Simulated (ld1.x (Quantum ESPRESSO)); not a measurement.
## Building the PAW potential for lanthanum (La) (PBE, scalar-relativistic).

The input file (ld1.x (Quantum ESPRESSO) 7.5):

```
&input
   title='La', zed=57., rel=1, dft='PBE', iswitch=3,
   config='[Xe] 4f0 5d1 6s1.5 6p0.5',
   nld=4, rlderiv=3.40, eminld=-5.0, emaxld=5.0, deld=0.02
 /
 &inputp
   pseudotype=3, lpaw=.true., tm=.true., lloc=-1, rcloc=3.10,
   nlcc=.true., new_core_ps=.true.,
   which_augfun='BESSEL', rmatch_augfun=1.50,
   file_pseudopw='La.UPF', file_wfcaegen='ae.wfc', file_wfcncgen='nc.wfc', file_beta='beta', file_chi='chi', file_wfcusgen='us.wfc'
 /
8
5S  1  0   2.00   0.00  2.00  2.20  0.0
6S  2  0   1.50   0.00  2.00  2.20  0.0
5P  2  1   6.00   0.00  2.35  3.15  0.0
6P  3  1   0.50   0.00  2.35  3.15  0.0
5D  3  2   1.00   0.00  2.70  3.15  0.0
5D  3  2   0.00   1.95  2.70  3.15  0.0
4F  4  3   0.00   0.00  1.85  2.15  0.0
4F  4  3   0.00   4.05  1.85  2.15  0.0
 &test
   configts(1)='4f0 5s2 5p6 5d1 6s1.5 6p0.5'
 /
```

Command:

```bash
ld1.x < La.in > La.out
```

Resulting log (shortened: banner, matrices, multipoles, cross overlaps and the repeated all-electron block are left out):

```
[... start of the log left out ...]
     s(4D/4D) =  1.000000  <r> =   0.7675  <r2> =    0.6831  r(max) =   0.6750
     s(4F/4F) =  1.000000  <r> =   1.1772  <r2> =    1.8582  r(max) =   0.7460
     s(5D/5D) =  1.000000  <r> =   2.9511  <r2> =   10.4696  r(max) =   2.2132
     s(6S/6S) =  1.000000  <r> =   4.3860  <r2> =   21.7484  r(max) =   3.7884
     s(6P/6P) =  1.000000  <r> =   5.8938  <r2> =   39.7127  r(max) =   4.9256

     ------------------------ End of All-electron run ------------------------

     --------------------- Generating PAW atomic setup --------------------

      Generating local potential from pseudized AE potential:
      Matching radius rcloc =   3.1000

      Local pseudo, rcloc= 3.102 Estimated cut-off energy=     2.57 Ry

      Computing core charge for nlcc:

       r > 1.14 : true rho core
      Core charge pseudized with two Bessel functions
      Integrated core pseudo-charge :  21.01
      Wfc-us  5S rcutus= 2.186  Estimated cut-off energy=    11.17 Ry
      Wfc-us  6S rcutus= 2.186  Estimated cut-off energy=    21.33 Ry
      Wfc-us  5P rcutus= 3.180  Estimated cut-off energy=     8.65 Ry
      Wfc-us  6P rcutus= 3.180  Estimated cut-off energy=    16.19 Ry
      Wfc-us  5D rcutus= 3.180  Estimated cut-off energy=    11.38 Ry
      Wfc-us  5D rcutus= 3.180  Estimated cut-off energy=    10.12 Ry
      Wfc-us  4F rcutus= 2.132  Estimated cut-off energy=    35.24 Ry
      Wfc-us  4F rcutus= 2.132  Estimated cut-off energy=    35.52 Ry
           3         661        1253   6.1234086973014759E-002

 %%%%%%%%%%%%%%%%%%%%%%%%%%%%%%%%%%%%%%%%%%%%%%%%%%%%%%%%%%%%%%%%%%%%%%%%%%%%%%
     Error in routine compute_chi (1):
     n is too large
 %%%%%%%%%%%%%%%%%%%%%%%%%%%%%%%%%%%%%%%%%%%%%%%%%%%%%%%%%%%%%%%%%%%%%%%%%%%%%%

     stopping ...
```

The run stopped because near the origin the numerical χ = (ε − T − V_loc)φ did not join its small-r series within 0.05 bohr.

The run took about 0.71 s on one core of a shared server CPU.
